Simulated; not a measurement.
Two members of one family (Series BeX2), computed with an electronic-structure code in the gas phase. The two geometries come from different levels. Binding counts from free atoms in the multiplicity of their measured ground term, without zero-point energy. The structures are stationary points that may keep the symmetry of their start.

First: Be(CN)2 (singlet, charge 0, B3LYP-D4/def2-TZVP geometry).

```xyz
5

Be    0.007    0.005    0.003
C     0.567    0.129   -1.537
N     0.957    0.210   -2.621
C    -0.563   -0.124    1.539
N    -0.967   -0.219    2.616
```

| level | HOMO (eV) | LUMO (eV) | gap (eV) | binding per atom (eV) |
| --- | --- | --- | --- | --- |
| PBE-D4/def2-SVP | -8.84 | -3.64 | 5.20 | 5.43 |
| PBE-D4/def2-TZVP | -9.06 | -3.74 | 5.32 | 5.39 |
| BLYP-D4/def2-TZVP | -8.99 | -3.63 | 5.35 | 5.27 |
| PBE0-D4/def2-SVP | -10.48 | -2.84 | 7.64 | 5.16 |
| ωB97M-V/def2-TZVP | -12.86 | -0.96 | 11.90 | 5.12 |

Second: Be(NH2)2 (singlet, charge 0, r2SCAN-D4/def2-TZVP geometry).

```csv
atom,x (Å),y (Å),z (Å)
Be1,0.001,0.000,0.000
N2,-0.122,-1.447,0.417
H3,-0.281,-1.769,1.358
H4,-0.059,-2.239,-0.202
N5,0.122,1.447,-0.418
H6,0.981,1.972,-0.452
H7,-0.642,2.036,-0.705
```

Q: What does the change do? Estimate second minus first.

A: 
```csv
level,Δ HOMO (eV),Δ LUMO (eV),Δ gap (eV),Δ binding per atom (eV)
PBE-D4/def2-SVP,3.45,3.45,0.01,-1.84
PBE-D4/def2-TZVP,3.49,3.06,-0.43,-1.81
BLYP-D4/def2-TZVP,3.54,2.91,-0.63,-1.70
PBE0-D4/def2-SVP,3.65,3.37,-0.27,-1.66
ωB97M-V/def2-TZVP,3.47,1.67,-1.80,-1.60
```

Cost: 18 timed runs behind this (inputs of 5 to 7 atoms) took 0.3 to 20 s of wall time each (median 0.78 s), on 4 threads of Arm Neoverse V1. Of these: PBE-D4/def2-SVP single point (2 runs, 5 to 7 atoms), 0.35 s each; r2SCAN-D4/def2-TZVP relaxation (7 atoms), 5.5 s. Launch command: `dft run in.yaml --threads 4 --pin off --events-out ev --progress --plain --max-ram 3916MiB`. Each time covers all that its run computed. The hosts were shared with other jobs. The program was a development build.
